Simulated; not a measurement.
One composition, many first guesses: Cl2H4OSi2, drawn as Cl[SiH2]O[SiH2]Cl. Multiplicity 1 throughout.

Start A:

```xyz
9

Cl     3.2590    -0.4596     0.3479
Si     1.2825     0.2286     0.3148
O      0.3086    -0.8956    -0.5517
Si    -1.3008    -0.2846    -0.5033
Cl    -2.1746    -0.6979     1.3570
H      0.8054     0.3575     1.7012
H      1.2514     1.5429    -0.3470
H     -1.3407     1.1633    -0.7721
H     -2.0907    -0.9547    -1.5467
```
Charge 0, spin multiplicity 1.

Level of theory: PBE0/def2-TZVP, restricted.

```json
[
 {"": "A", "start": "force-field geometry of the drawing", "first stationary point": "very flat minimum", "final structure": "same bonds", "point group; torsions Cl1-Si2-O3-Si4, Si2-O3-Si4-Cl5 (°)": "C2; 50, 50", "ΔE (kcal/mol)": "0.0"},
 {"": "B", "start": "torsions set: Cl1-Si2-O3-Si4 = 60 deg, Si2-O3-Si4-Cl5 = -120 deg", "first stationary point": "very flat minimum", "final structure": "same bonds", "point group; torsions Cl1-Si2-O3-Si4, Si2-O3-Si4-Cl5 (°)": "C2; -50, -48", "ΔE (kcal/mol)": "0.0"},
 {"": "C", "start": "torsions set: Cl1-Si2-O3-Si4 = 60 deg, Si2-O3-Si4-Cl5 = 120 deg", "first stationary point": "very flat minimum", "final structure": "same bonds", "point group; torsions Cl1-Si2-O3-Si4, Si2-O3-Si4-Cl5 (°)": "C2; 50, 50", "ΔE (kcal/mol)": "0.0"},
 {"": "D", "start": "torsions set: Cl1-Si2-O3-Si4 = -120 deg, Si2-O3-Si4-Cl5 = -120 deg", "first stationary point": "very flat minimum", "final structure": "same bonds", "point group; torsions Cl1-Si2-O3-Si4, Si2-O3-Si4-Cl5 (°)": "C1; -50, -50", "ΔE (kcal/mol)": "0.0"},
 {"": "E", "start": "torsions set: Cl1-Si2-O3-Si4 = -60 deg, Si2-O3-Si4-Cl5 = 60 deg", "first stationary point": "mirror plane kept from the start; lowest mode 4i cm⁻¹, too flat to tell a minimum from a saddle", "final structure": "same bonds", "point group; torsions Cl1-Si2-O3-Si4, Si2-O3-Si4-Cl5 (°)": "Cs; -70, 71", "ΔE (kcal/mol)": "0.6"},
 {"": "F", "start": "torsions set: Cl1-Si2-O3-Si4 = 120 deg, Si2-O3-Si4-Cl5 = 60 deg", "first stationary point": "very flat minimum", "final structure": "same bonds", "point group; torsions Cl1-Si2-O3-Si4, Si2-O3-Si4-Cl5 (°)": "C2; 50, 50", "ΔE (kcal/mol)": "0.0"}
]
```

ΔE is the electronic energy of the final structure above the lowest one found. A to D and F end on the same nearly C2 conformer or its mirror image; whether it is labelled C2 or C1 depends on the symmetry tolerance. Bonds are judged by distance (1.2 times the sum of covalent radii, 1.32 for bridging hydrogen, 1.5 where pieces are held stiffly; atoms across a flat four-ring of two O, N, S or halogen bridges, and doubly bridged s-block atoms, are not joined). These are local relaxations, not a global search.
